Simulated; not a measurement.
**Cost against result**

Saddle point of C₂H₁₄AlNOSi₂, closed shell (C₂H₁₂AlNSi₂ ([CH3][Al]([CH3])[N]([SiH3])[SiH3]) + H₂O → CH₁₀AlNOSi₂ ([CH3][Al]([OH])[N]([SiH3])[SiH3]) + CH₄; bonds formed: C2–H7; dative contacts that become bonds: Al1–O8; bonds broken: Al1–C2, H7–O8), PBE0-D4/def2-TZVP structure:

```xyz
21
angstrom
Al 0.4314 0.5835 -0.3553
C 0.9233 1.5472 1.4701
C 1.9856 0.2912 -1.4826
N -0.7231 -0.8032 -0.0907
Si -2.3352 -0.6312 0.4748
Si -0.1399 -2.4106 -0.3487
H 0.0088 2.1330 0.4505
O -0.5003 2.1753 -0.6214
H 0.2625 1.8662 2.2819
H 1.2849 0.5604 1.7986
H 1.7944 2.2053 1.4498
H 1.6970 -0.0823 -2.4703
H 2.6780 -0.4392 -1.0536
H 2.5442 1.2190 -1.6355
H -2.5071 -1.0093 1.9045
H -2.7521 0.8016 0.3562
H -3.2982 -1.4370 -0.3241
H -0.0950 -2.7841 -1.7894
H 1.2373 -2.5660 0.2007
H -1.0344 -3.3788 0.3492
H -1.4619 2.1590 -0.5650
```

Barriers are electronic and count from the start structure reached by relaxing down the imaginary mode.

Computed with an electronic-structure code (basis: as named in each row); correlated methods freeze the cores. B3LYP uses VWN-RPA correlation. Extrapolation: Hartree–Fock as exp(−7.88 √X), correlation as X^−2.97.

Times are rough, for one single point on 4 threads of a shared host (AMD EPYC 7R13), with one NVIDIA H100 (or a share of it) where marked.

The estimate by CCSD(T) at an estimated basis limit (MP2 extrapolated from triple and quadruple zeta, plus CCSD(T) − MP2 in triple zeta) is 0.819 eV.

```tsv
method	basis	time (s)	barrier (eV)	method less estimate
HF	STO-3G	under 1	1.977	1.157
PBE-D4	STO-3G	1	0.774	-0.045
SPW92	def2-SVP	1	0.443	-0.376
B3LYP-D4	6-31G	2	0.928	0.108
PBE-D4	def2-SVP	2	0.600	-0.220
PBE0-D4	def2-SVP	3	0.745	-0.075
PBE-D4	def2-TZVPP	4 (H100)	0.581	-0.239
BLYP-D4	def2-TZVPP	4 (H100)	0.671	-0.148
BHLYP-D4	def2-TZVPP	4 (H100)	0.909	0.089
CCSD(T)	def2-SVP	4 (H100)	0.942	0.122
SPW92	def2-TZVPP	5 (H100)	0.433	-0.387
r2SCAN0-D4	def2-TZVPP	5 (H100)	0.730	-0.089
r2SCAN-D4	def2-TZVPP	5 (H100)	0.632	-0.187
PBE0-D4	def2-TZVPP	5 (H100)	0.703	-0.116
B3LYP-D4	def2-TZVPP	5 (H100)	0.759	-0.061
CAM-B3LYP-D4	def2-TZVPP	6 (H100)	0.776	-0.043
B97M-V	def2-TZVPP	6 (H100)	0.814	-0.005
B2PLYP	def2-TZVPP	7 (H100)	0.776	-0.043
PBE-QIDH	def2-TZVPP	7 (H100)	0.778	-0.042
wB97X-V	def2-TZVPP	8 (H100)	0.794	-0.025
wB97M-V	def2-TZVPP	8 (H100)	0.800	-0.019
RPA on PBE	def2-TZVPP	8 (H100)	0.817	-0.002
wB97M-V	def2-SVP	11	0.834	0.014
MP2	def2-QZVPP	12 (H100)	0.754	-0.065
CCSD(T)	def2-TZVPP	41 (H100)	0.829	0.010
```

All methods are single points on the PBE0-D4 structures.

The T1 diagnostic stays at or below 0.012.

The step is the kind of ligand exchange by which a precursor binds to a hydroxyl group, or is hydrolysed, in atomic layer deposition of oxides. Here a small cluster stands in for the surface site.

Labels in which every atom is bracketed show which atoms are joined, not bond orders.
